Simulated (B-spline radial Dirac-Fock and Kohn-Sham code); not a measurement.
Subshell cross sections of No²⁺, photon energy 85.3 eV

System: nobelium as No²⁺, [Rn] 5f14.

Level of theory: independent-particle photoionisation in a Dirac-Hartree-Slater potential with a Latter tail, all multipoles, thresholds from Dirac-Fock ΔSCF; a radial B-spline solver. The asymmetry parameter β is from the dipole term alone. Kinetic energies are from the vacuum level.

| subshell | electrons | binding (eV) | kinetic (eV) | σ (kb) | β |
| --- | --- | --- | --- | --- | --- |
| 5f5/2 | 6 | 26.14 | 59.16 | 9810 | 0.33 |
| 5f7/2 | 8 | 23.88 | 61.42 | 13400 | 0.33 |
| 6p1/2 | 2 | 59.55 | 25.75 | 1140 | 1.88 |
| 6p3/2 | 4 | 41.97 | 43.33 | 521 | 1.28 |

Branching ratios of the spin-orbit partners (statistical value in brackets): 5f 1.37 (1.33), 6p 0.46 (2.00).

At such low photon energies correlation between channels can change these cross sections by tens of per cent.

Values without a named source are computed, but for edge energies of neutral atoms, which are taken from tables.
